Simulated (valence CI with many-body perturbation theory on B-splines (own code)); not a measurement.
# Fl CIX: electric-dipole lines

Method: valence CI with perturbative core correlation (CI+MBPT): four valence electrons over a frozen Dirac-Fock core [He], radial functions for each j: 11 s, 11 p, 9 d, 7 f, 5 g, 2 h, 1 i, with the one-electron correlation potential Σ1 (screened to all orders), the two-electron term Σ2, the three-electron term Σ3, Breit, model QED; selected single and double excitations, second order for the rest (own B-spline code, finite nucleus).

No measured spectrum was set against this ion. As an estimate, large intervals hold to a few tenths of a per cent, small ones and those within an open d or f shell to about a per cent. Among the levels kept, up to 320 cm⁻¹ of a level comes from second order outside the variational space, and about a tenth of that is noise between levels of different J, which matters for small intervals. The start configuration was taken from a lighter ion of the sequence.

Lines 101 to 150 of 285 in falling wavelength, among levels below 377920 × 10³ cm⁻¹, chosen from the strongest by gf and those to the six lowest levels. Wavelengths and rates use the calculated energies. Electric multipoles are in the length gauge, E1 and E2 with the static RPA response of the core. Weak lines are less certain than strong ones. Lines between different terms over intervals too small for the method are left out, as are lines whose strength nearly cancels. The highest levels of a list are the least certain.

Levels are named by their leading jj configuration (3d3/2^4 stands for four electrons in 3d with j = 3/2), which in mixed levels can hold well under half, so a name can repeat and another be missing. Letters in brackets count levels of one name in rising energy.

```tsv
λ vac (Å)	Upper	Lower	A (s⁻¹)	S (a.u.) with core polarisation	S without
1.028	(2s^2 2p3/2^2) J=2	(2s 2p1/2^2 2p3/2) J=2	1.02e+13	2.74e-05	2.75e-05
1.025	(2s^2 2p1/2 4d3/2) J=1	(2s^2 2p1/2 3p1/2) J=0	3.42e+14	5.45e-04	5.45e-04
1.018	(2s 2p1/2^2 4d3/2) J=1	(2s 2p1/2^2 3p1/2) J=0	3.39e+14	5.29e-04	5.29e-04
1.017	(2s 2p1/2^2 4d3/2) J=1	(2s 2p1/2^2 3p1/2) J=1	1.67e+14	2.59e-04	2.59e-04
1.017	(2s 2p1/2^2 4d3/2) J=2	(2s 2p1/2^2 3p1/2) J=1	5.16e+14	1.34e-03	1.34e-03
1.015	(2s^2 2p1/2 4d3/2) J=2	(2s^2 2p1/2 3p1/2) J=1	5.26e+14	1.36e-03	1.36e-03
1.014	(2s^2 2p1/2 4d3/2) J=1	(2s^2 2p1/2 3p1/2) J=1	1.72e+14	2.65e-04	2.65e-04
0.9588	(2s 2p1/2 2p3/2^2) J=2 [a]	(2s^2 2p1/2 2p3/2) J=2	8.67e+12	1.89e-05	1.89e-05
0.9582	(2s 2p1/2 2p3/2^2) J=2 [a]	(2s^2 2p1/2 2p3/2) J=1	3.77e+14	8.18e-04	8.19e-04
0.9564	(2s 2p1/2 2p3/2^2) J=3	(2s^2 2p1/2 2p3/2) J=2	3.74e+14	1.13e-03	1.13e-03
0.9520	(2s 2p1/2 2p3/2 3s) J=2 [b]	(2s^2 2p1/2 3s) J=1	1.23e+14	2.61e-04	2.61e-04
0.9511	(2p1/2^2 2p3/2^2) J=2	(2s 2p1/2^2 2p3/2) J=1	1.13e+15	2.40e-03	2.40e-03
0.9480	(2s 2p3/2^3) J=2	(2s^2 2p3/2^2) J=2	1.16e+15	2.43e-03	2.43e-03
0.9478	(2p1/2 2p3/2^3) J=1	(2s 2p1/2 2p3/2^2) J=1 [b]	9.97e+14	1.26e-03	1.26e-03
0.9476	(2p1/2 2p3/2^3) J=1	(2s 2p1/2 2p3/2^2) J=1 [a]	1.14e+15	1.43e-03	1.43e-03
0.9474	(2p1/2^2 2p3/2 3s) J=1	(2s 2p1/2^2 3s) J=0	7.72e+14	9.72e-04	9.73e-04
0.9472	(2p1/2 2p3/2^3) J=2	(2s 2p1/2 2p3/2^2) J=1 [b]	2.23e+14	4.67e-04	4.68e-04
0.9472	(2p1/2 2p3/2^3) J=1	(2s 2p1/2 2p3/2^2) J=2 [b]	3.30e+14	4.15e-04	4.16e-04
0.9471	(2p1/2 2p3/2^3) J=2	(2s 2p1/2 2p3/2^2) J=1 [a]	5.71e+14	1.20e-03	1.20e-03
0.9467	(2p1/2 2p3/2^3) J=2	(2s 2p1/2 2p3/2^2) J=2 [b]	2.13e+15	4.47e-03	4.47e-03
0.9467	(2s 2p1/2 2p3/2 3p1/2) J=2 [b]	(2s^2 2p1/2 3p1/2) J=1	1.90e+14	3.97e-04	3.98e-04
0.9451	(2s 2p1/2^2 2p3/2) J=1	(2s^2 2p1/2^2) J=0	1.57e+15	1.96e-03	1.96e-03
0.9450	(2p1/2 2p3/2^3) J=1	(2s 2p1/2 2p3/2^2) J=0	3.85e+14	4.81e-04	4.82e-04
0.9447	(2p1/2^2 2p3/2 3p1/2) J=1	(2s 2p1/2^2 3p1/2) J=0	7.69e+14	9.60e-04	9.61e-04
0.9445	(2s 2p3/2^3) J=1	(2s^2 2p3/2^2) J=0	7.62e+14	9.51e-04	9.52e-04
0.9441	(2p1/2^2 2p3/2 3p1/2) J=2	(2s 2p1/2^2 3p1/2) J=1	1.14e+15	2.37e-03	2.37e-03
0.9440	(2s 2p1/2 2p3/2 3p1/2) J=2 [c]	(2s^2 2p1/2 3p1/2) J=1	1.35e+15	2.80e-03	2.80e-03
0.9440	(2s 2p1/2 2p3/2 3p1/2) J=1 [b]	(2s^2 2p1/2 3p1/2) J=1	1.58e+15	1.97e-03	1.97e-03
0.9439	(2p1/2^2 2p3/2 3p1/2) J=1	(2s 2p1/2^2 3p1/2) J=1	3.88e+14	4.83e-04	4.83e-04
0.9438	(2s 2p1/2 2p3/2 3p1/2) J=0	(2s^2 2p1/2 3p1/2) J=1	1.60e+15	6.64e-04	6.64e-04
0.9437	(2s 2p1/2 2p3/2 3s) J=1 [b]	(2s^2 2p1/2 3s) J=1	1.11e+15	1.38e-03	1.38e-03
0.9437	(2s 2p1/2 2p3/2 3s) J=1 [b]	(2s^2 2p1/2 3s) J=0	4.37e+14	5.44e-04	5.45e-04
0.9436	(2s 2p1/2 2p3/2 3p1/2) J=1 [c]	(2s^2 2p1/2 3p1/2) J=0	1.53e+15	1.91e-03	1.91e-03
0.9435	(2s 2p1/2 2p3/2^2) J=0	(2s^2 2p1/2 2p3/2) J=1	1.20e+15	4.97e-04	4.97e-04
0.9433	(2s 2p1/2 2p3/2 3s) J=0	(2s^2 2p1/2 3s) J=1	1.59e+15	6.57e-04	6.57e-04
0.9422	(2s 2p1/2^2 4d5/2) J=2	(2s^2 2p1/2 3s) J=1	5.08e+14	1.05e-03	1.05e-03
0.9420	(2p1/2^2 2p3/2^2) J=0	(2s 2p1/2^2 2p3/2) J=1	2.38e+15	9.83e-04	9.84e-04
0.9418	(2p1/2^2 2p3/2 3s) J=2	(2s 2p1/2^2 3s) J=1	1.15e+15	2.37e-03	2.37e-03
0.9418	(2s 2p1/2 2p3/2^2) J=2 [b]	(2s^2 2p1/2 2p3/2) J=2	2.17e+15	4.47e-03	4.47e-03
0.9415	(2s 2p1/2 2p3/2 3s) J=2 [c]	(2s^2 2p1/2 3s) J=1	9.16e+14	1.89e-03	1.89e-03
0.9414	(2s 2p1/2 2p3/2^2) J=1 [a]	(2s^2 2p1/2 2p3/2) J=2	1.90e+13	2.34e-05	2.34e-05
0.9413	(2s 2p1/2 2p3/2 3s) J=1 [c]	(2s^2 2p1/2 3s) J=1	4.57e+14	5.64e-04	5.64e-04
0.9413	(2s 2p1/2 2p3/2^2) J=1 [b]	(2s^2 2p1/2 2p3/2) J=2	1.41e+15	1.74e-03	1.74e-03
0.9412	(2s 2p1/2 2p3/2^2) J=2 [b]	(2s^2 2p1/2 2p3/2) J=1	1.91e+14	3.93e-04	3.93e-04
0.9412	(2s 2p1/2 2p3/2 3s) J=1 [c]	(2s^2 2p1/2 3s) J=0	1.01e+15	1.25e-03	1.25e-03
0.9409	(2s 2p1/2 2p3/2^2) J=1 [a]	(2s^2 2p1/2 2p3/2) J=1	2.14e+15	2.64e-03	2.64e-03
0.9407	(2s 2p1/2 2p3/2^2) J=1 [b]	(2s^2 2p1/2 2p3/2) J=1	4.28e+13	5.28e-05	5.28e-05
0.9403	(2p1/2^2 2p3/2 3s) J=1	(2s 2p1/2^2 3s) J=1	3.80e+14	4.68e-04	4.68e-04
0.9387	(2p1/2^2 2p3/2^2) J=2	(2s 2p1/2^2 2p3/2) J=2	1.18e+15	2.41e-03	2.41e-03
0.9356	(2s 2p3/2^3) J=1	(2s^2 2p3/2^2) J=2	2.01e+15	2.44e-03	2.44e-03
```

Run time: the calculation behind this needed 3.3 min of wall time on one thread of Intel Xeon Platinum 8375C (Ice Lake). The host was shared with other jobs, which can slow a run.
